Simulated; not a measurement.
The gradient vanishes at this geometry of [H9Si4]+ (point group C1).

```xyz
13

Si    -0.0634     2.7244    -0.0231
Si    -0.2829     0.5338    -0.7937
Si    -1.3995    -1.2702     0.4524
Si     1.6635    -0.8411    -0.2410
H      1.0869     2.8253     0.9085
H     -1.3486     3.1702     0.5716
H     -0.7467     0.3536    -2.1916
H     -1.5497    -2.4022    -0.4834
H     -2.6505    -0.5050     0.7105
H     -0.6368    -1.5776     1.6803
H      1.3527    -2.2761    -0.4064
H      2.5363    -0.2910    -1.3137
H      2.0387    -0.4438     1.1298
```
Charge +1, spin multiplicity 3.

### Question
A frequency calculation with PBE0/def2-TZVP, unrestricted follows. What does it show?

### Answer
Minimum. Harmonic wavenumbers (cm⁻¹): 53, 79, 93, 114, 119, 168, 261, 303, 319, 410, 432, 446 (the lowest ones). At this level the state lies 225.0 kJ/mol above the minimum found at multiplicity 1 (electronic energies, each state at its own geometry); the singlet rearranged on relaxation into a three-membered Si ring with one edge bridged by hydrogen. At this point <S²> = 2.01.
